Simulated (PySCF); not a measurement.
**A series of derivatives of COC[SiH2][SiH3]**

Parent skeleton `[CH3:1][O:2][CH2:3][SiH2:4][SiH3:5]`; one hydrogen on atom 5 is replaced by X. Hydrogens on one atom are averaged.

- NMR shieldings at PBE0/pcSseg-1/GIAO
- GFN2-xTB geometry
- program: PySCF 2.14
- non-relativistic, single conformer, equivalent nuclei averaged, in vacuum

δ = σ(ref) − σ, references computed at the same level: TMS for 13C (σref 186.93), 29Si (σref 349.16), 1H (σref 31.72); 17O (σref 336.08) against H2O.

Parent (X = H): C1 65.4, O2 15.4, C3 63.1, Si4 -73.5, Si5 -118.7, H(C1) 3.53, H(C3) 3.32, H(Si4) 3.99, H(Si5) 3.40 ppm. Effects are Δδ = δ(X) − δ(H), positive for deshielding.

Question: Give Δδ (ppm) for X = CN, 2-furyl, COOCH3, COCH3, vinyl, CH2Cl, propynyl, Cl, cPr.

Answer: 
```tsv
X	SMILES	C1	O2	C3	Si4	Si5	H(C1)	H(C3)	H(Si4)	H(Si5)
CN	COC[SiH2][SiH2]C#N	-0.4	+6.4	-2.7	+7.6	+17.7	+0.11	+0.18	+0.20	+0.83
2-furyl	COC[SiH2][SiH2]c1ccco1	-0.2	+0.0	-0.3	-0.1	+29.2	+0.14	+0.27	-0.07	+1.17
COOCH3	COC[SiH2][SiH2]C(=O)OC	-1.5	+6.0	-2.3	+5.1	+34.3	-0.18	+0.05	+0.13	+0.83
COCH3	COC[SiH2][SiH2]C(C)=O	-1.9	-2.2	-2.1	+1.3	+24.0	-0.29	-0.05	+0.03	+0.72
vinyl	C=C[SiH2][SiH2]COC	-0.1	-1.1	-0.8	-2.1	+41.4	-0.06	+0.01	-0.07	+0.84
CH2Cl	COC[SiH2][SiH2]CCl	-0.4	+5.4	-0.5	+8.0	+54.8	-0.06	-0.03	+0.26	+0.77
propynyl	CC#C[SiH2][SiH2]COC	+0.0	-3.7	+0.1	+1.5	+16.1	-0.07	+0.02	-0.01	+0.96
Cl	COC[SiH2][SiH2]Cl	-0.1	+0.9	-2.2	+3.3	+86.2	+0.07	+0.14	-0.02	+1.91
cPr	COC[SiH2][SiH2]C1CC1	-0.6	+0.8	-0.1	-1.1	+56.5	-0.02	+0.13	-0.03	+0.41
```

Question: Which position responds most, and to which substituents?

Answer: Si5: from +16.1 ppm with propynyl to +86.2 ppm with Cl.

Experimental scales use liquid or dissolved standards, which lie at an offset from isolated H2O (liquid H2O: subtract about 36 ppm).

Cost: 10 timed runs behind this (PBE0/pcSseg-1 NMR shielding; inputs of 15 to 22 atoms) took 12 s to 1.8 min of wall time each (median 73 s), on one thread of Arm Neoverse N1 (where recorded). Some hosts were shared with other jobs.
